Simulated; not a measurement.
Relaxation of CH8OSi2 (intended: SMILES C[SiH2][SiH2]O; all coordinates scaled by 1.20). Method: B3LYP (VWN5)/def2-TZVP, restricted as run.

Input:
```yaml
crystal:
  periodic: [false, false, false]
  atoms:
    - { symbol: C, position_ang: [-1.9195, 1.1319, 0.2633] }
    - { symbol: Si, position_ang: [-0.9711, -0.8534, -0.1541] }
    - { symbol: Si, position_ang: [1.671, -0.5262, -0.4515] }
    - { symbol: O, position_ang: [2.4568, 0.2766, 1.2741] }
    - { symbol: H, position_ang: [-3.2327, 0.9731, 0.4118] }
    - { symbol: H, position_ang: [-1.6838, 1.9582, -0.7535] }
    - { symbol: H, position_ang: [-1.4046, 1.643, 1.3795] }
    - { symbol: H, position_ang: [-1.2796, -1.9477, 1.195] }
    - { symbol: H, position_ang: [-1.6507, -1.531, -1.6346] }
    - { symbol: H, position_ang: [1.974, 0.5675, -1.8027] }
    - { symbol: H, position_ang: [2.4236, -2.0895, -0.7731] }
    - { symbol: H, position_ang: [3.6166, 0.3976, 1.0458] }
basis:
  gaussian: { orbitals: def2-TZVP }
hamiltonian:
  xc: b3lyp5
magnetization:
  spin_polarized: false
relax:
  f_tol: 0.004
  max_steps: 150
  escape_saddle: false
```

Output:

```
[...]
the calculation of the forces begins
reference -18969.14583116 eV, -697.1032515461 hartree; 25, 25 occupied and 159, 159 virtual orbitals, 1205 factors
relax step   5: F+E_penalty+E_count = -18969.14553387 eV  Δ(F+E_penalty+E_count) = -3.968e-2 eV  max|allowed force component| = 1.737e-1 eV/Å  Δτ_max = 0.1606 Å  (30 SCF iters, accepted)
these checks for a lower state are left out or cut short: starts, cluster_reference, orbital_swaps, neighbouring_geometries, increment
integrals: 0.10 GiB planned
1205 factors; their error is unknown
mean field: 0.87 GiB planned
mean field -18969.15369073 eV, -697.1035403801 hartree, gradient 1.5e-5 eV, S^2 0.000000; 0 other end points of the search recorded, 0 dependent functions left out
the calculation of the forces begins
reference -18969.15398780 eV, -697.1035512972 hartree; 25, 25 occupied and 159, 159 virtual orbitals, 1205 factors
relax step   6: F+E_penalty+E_count = -18969.15369073 eV  Δ(F+E_penalty+E_count) = -8.157e-3 eV  max|allowed force component| = 6.175e-2 eV/Å  Δτ_max = 0.0325 Å  (32 SCF iters, accepted)
these checks for a lower state are left out or cut short: starts, cluster_reference, orbital_swaps, neighbouring_geometries, increment
integrals: 0.10 GiB planned
1205 factors; their error is unknown
mean field: 0.87 GiB planned
mean field -18969.15470219 eV, -697.1035775508 hartree, gradient 1.5e-5 eV, S^2 0.000000; 0 other end points of the search recorded, 0 dependent functions left out
the calculation of the forces begins
reference -18969.15499920 eV, -697.1035884656 hartree; 25, 25 occupied and 159, 159 virtual orbitals, 1205 factors
relax step   7: F+E_penalty+E_count = -18969.15470219 eV  Δ(F+E_penalty+E_count) = -1.011e-3 eV  max|allowed force component| = 4.150e-2 eV/Å  Δτ_max = 0.0217 Å  (31 SCF iters, accepted)
these checks for a lower state are left out or cut short: starts, cluster_reference, orbital_swaps, neighbouring_geometries, increment
integrals: 0.10 GiB planned
1205 factors; their error is unknown
mean field: 0.87 GiB planned
mean field evaluation 64: about -18969.1092 eV, gradient 2.1e-3 eV
mean field -18969.15530825 eV, -697.1035998231 hartree, gradient 1.5e-5 eV, S^2 0.000000; 0 other end points of the search recorded, 0 dependent functions left out
the calculation of the forces begins
reference -18969.15560515 eV, -697.1036107337 hartree; 25, 25 occupied and 159, 159 virtual orbitals, 1205 factors
relax step   8: F+E_penalty+E_count = -18969.15530825 eV  Δ(F+E_penalty+E_count) = -6.061e-4 eV  max|allowed force component| = 3.020e-2 eV/Å  Δτ_max = 0.0221 Å  (31 SCF iters, accepted)
these checks for a lower state are left out or cut short: starts, cluster_reference, orbital_swaps, neighbouring_geometries, increment
integrals: 0.10 GiB planned
1205 factors; their error is unknown
mean field: 0.87 GiB planned
mean field -18969.15565451 eV, -697.1036125476 hartree, gradient 1.5e-5 eV, S^2 0.000000; 0 other end points of the search recorded, 0 dependent functions left out
the calculation of the forces begins
reference -18969.15595126 eV, -697.1036234531 hartree; 25, 25 occupied and 159, 159 virtual orbitals, 1205 factors
relax step   9: F+E_penalty+E_count = -18969.15565451 eV  Δ(F+E_penalty+E_count) = -3.463e-4 eV  max|allowed force component| = 2.570e-2 eV/Å  Δτ_max = 0.0261 Å  (31 SCF iters, accepted)
these checks for a lower state are left out or cut short: starts, cluster_reference, orbital_swaps, neighbouring_geometries, increment
integrals: 0.10 GiB planned
1205 factors; their error is unknown
mean field: 0.87 GiB planned
mean field -18969.15570097 eV, -697.1036142553 hartree, gradient 1.3e-5 eV, S^2 0.000000; 0 other end points of the search recorded, 0 dependent functions left out
the calculation of the forces begins
reference -18969.15599767 eV, -697.1036251588 hartree; 25, 25 occupied and 159, 159 virtual orbitals, 1205 factors
relax step  10: F+E_penalty+E_count = -18969.15570097 eV  Δ(F+E_penalty+E_count) = -4.647e-5 eV  max|allowed force component| = 1.384e-2 eV/Å  Δτ_max = 0.0039 Å  (24 SCF iters, accepted)
these checks for a lower state are left out or cut short: starts, cluster_reference, orbital_swaps, neighbouring_geometries, increment
integrals: 0.10 GiB planned
1205 factors; their error is unknown
mean field: 0.87 GiB planned
mean field -18969.15574121 eV, -697.1036157340 hartree, gradient 1.5e-5 eV, S^2 0.000000; 0 other end points of the search recorded, 0 dependent functions left out
the calculation of the forces begins
reference -18969.15603786 eV, -697.1036266355 hartree; 25, 25 occupied and 159, 159 virtual orbitals, 1205 factors
relax step  11: F+E_penalty+E_count = -18969.15574121 eV  Δ(F+E_penalty+E_count) = -4.024e-5 eV  max|allowed force component| = 8.237e-3 eV/Å  Δτ_max = 0.0055 Å  (33 SCF iters, accepted)
these checks for a lower state are left out or cut short: starts, cluster_reference, orbital_swaps, neighbouring_geometries, increment
integrals: 0.10 GiB planned
1205 factors; their error is unknown
mean field: 0.87 GiB planned
mean field evaluation 96: about -18969.1558 eV, gradient 1.5e-5 eV
mean field -18969.15576554 eV, -697.1036166280 hartree, gradient 1.5e-5 eV, S^2 0.000000; 0 other end points of the search recorded, 0 dependent functions left out
the calculation of the forces begins
reference -18969.15606215 eV, -697.1036275281 hartree; 25, 25 occupied and 159, 159 virtual orbitals, 1205 factors
relax step  12: F+E_penalty+E_count = -18969.15576554 eV  Δ(F+E_penalty+E_count) = -2.433e-5 eV  max|allowed force component| = 1.006e-2 eV/Å  Δτ_max = 0.0069 Å  (32 SCF iters, accepted)
these checks for a lower state are left out or cut short: starts, cluster_reference, orbital_swaps, neighbouring_geometries, increment
integrals: 0.10 GiB planned
1205 factors; their error is unknown
mean field: 0.87 GiB planned
mean field -18969.15578550 eV, -697.1036173617 hartree, gradient 1.5e-5 eV, S^2 0.000000; 0 other end points of the search recorded, 0 dependent functions left out
the calculation of the forces begins
reference -18969.15608209 eV, -697.1036282611 hartree; 25, 25 occupied and 159, 159 virtual orbitals, 1205 factors
relax step  13: F+E_penalty+E_count = -18969.15578550 eV  Δ(F+E_penalty+E_count) = -1.996e-5 eV  max|allowed force component| = 1.034e-2 eV/Å  Δτ_max = 0.0095 Å  (33 SCF iters, accepted)
these checks for a lower state are left out or cut short: starts, cluster_reference, orbital_swaps, neighbouring_geometries, increment
integrals: 0.10 GiB planned
1205 factors; their error is unknown
mean field: 0.87 GiB planned
mean field -18969.15579192 eV, -697.1036175973 hartree, gradient 9.9e-6 eV, S^2 0.000000; 0 other end points of the search recorded, 0 dependent functions left out
the calculation of the forces begins
reference -18969.15608852 eV, -697.1036284971 hartree; 25, 25 occupied and 159, 159 virtual orbitals, 1205 factors
relax step  14: F+E_penalty+E_count = -18969.15579192 eV  Δ(F+E_penalty+E_count) = -6.411e-6 eV  max|allowed force component| = 2.815e-3 eV/Å  Δτ_max = 0.0036 Å  (24 SCF iters, accepted)
integrals: 0.10 GiB planned
1205 factors; their error is unknown
mean field: 0.87 GiB planned
mean field evaluation 128: about -18969.1558 eV, gradient 3.6e-5 eV
mean field -18969.15579192 eV, -697.1036175973 hartree, gradient 1.2e-5 eV, S^2 0.000000; 1 other end points of the search recorded, 0 dependent functions left out
the calculation of the forces begins
reference -18969.15608852 eV, -697.1036284971 hartree; 25, 25 occupied and 159, 159 virtual orbitals, 1205 factors
Total energy: -18969.15608852 eV, -697.1036284971 hartree
Atom 0 at    -1.671590     0.968125     0.247098 Å, force     0.002815    -0.001990    -0.001216 eV/Å
Atom 1 at    -0.836464    -0.681357    -0.119724 Å, force    -0.002778     0.000580    -0.000665 eV/Å
Atom 2 at     1.485413    -0.470843    -0.419996 Å, force     0.000082     0.000984     0.000946 eV/Å
Atom 3 at     2.092567     0.218804     0.966927 Å, force    -0.000215     0.000662     0.002279 eV/Å
Atom 4 at    -2.745684     0.833618     0.390782 Å, force    -0.000812    -0.000365     0.000062 eV/Å
Atom 5 at    -1.525286     1.672405    -0.574265 Å, force    -0.000301     0.001191     0.000008 eV/Å
Atom 6 at    -1.259976     1.415821     1.153512 Å, force     0.000142     0.000175     0.000543 eV/Å
Atom 7 at    -1.100378    -1.644111     0.982197 Å, force     0.000858    -0.000169     0.000161 eV/Å
Atom 8 at    -1.394711    -1.272308    -1.366964 Å, force    -0.000350     0.000030    -0.000033 eV/Å
Atom 9 at     1.798643     0.377754    -1.605512 Å, force     0.000678    -0.001414     0.000926 eV/Å
Atom 10 at     2.118744    -1.795044    -0.675790 Å, force     0.000222     0.000972    -0.000286 eV/Å
Atom 11 at     3.038723     0.377234     1.021734 Å, force    -0.000340    -0.000657    -0.002726 eV/Å
Dipole moment:     0.149359     0.140847    -0.029607 e Å
```

Vibrations at the relaxed geometry, end of the output:

```
Atom 4 at    -2.745684     0.833618     0.390782 Å, force    -0.000809    -0.000366     0.000053 eV/Å
Atom 5 at    -1.525286     1.672405    -0.574265 Å, force    -0.000297     0.001188     0.000024 eV/Å
Atom 6 at    -1.259976     1.415821     1.153512 Å, force     0.000078     0.000203     0.000541 eV/Å
Atom 7 at    -1.100378    -1.644111     0.982197 Å, force     0.000862    -0.000172     0.000157 eV/Å
Atom 8 at    -1.394711    -1.272308    -1.366964 Å, force    -0.000344     0.000021    -0.000039 eV/Å
Atom 9 at     1.798643     0.377754    -1.605511 Å, force     0.000690    -0.001417     0.000925 eV/Å
Atom 10 at     2.118743    -1.795044    -0.675790 Å, force     0.000227     0.000985    -0.000266 eV/Å
Atom 11 at     3.038723     0.377234     1.021734 Å, force    -0.000336    -0.000663    -0.002728 eV/Å
Dipole moment:     0.149363     0.140848    -0.029605 e Å
Vibrations: 53.67 113.89 153.73 200.36 216.02 398.58 417.90 505.04 627.08 676.54 713.06 745.65 783.28 837.92 880.74 894.55 941.91 954.82 976.32 1290.50 1462.64 1464.11 2168.80 2174.93 2191.58 2200.40 3031.89 3102.62 3107.01 3853.77 cm⁻¹, zero-point energy 2.302345 eV
```

Outcome: the intended bonds are there; minimum. Bonds are judged by distance (1.2 times the sum of covalent radii, 1.32 for bridging hydrogen, 1.5 where pieces are held stiffly; atoms across a flat four-ring of two O, N, S or halogen bridges, and doubly bridged s-block atoms, are not joined).
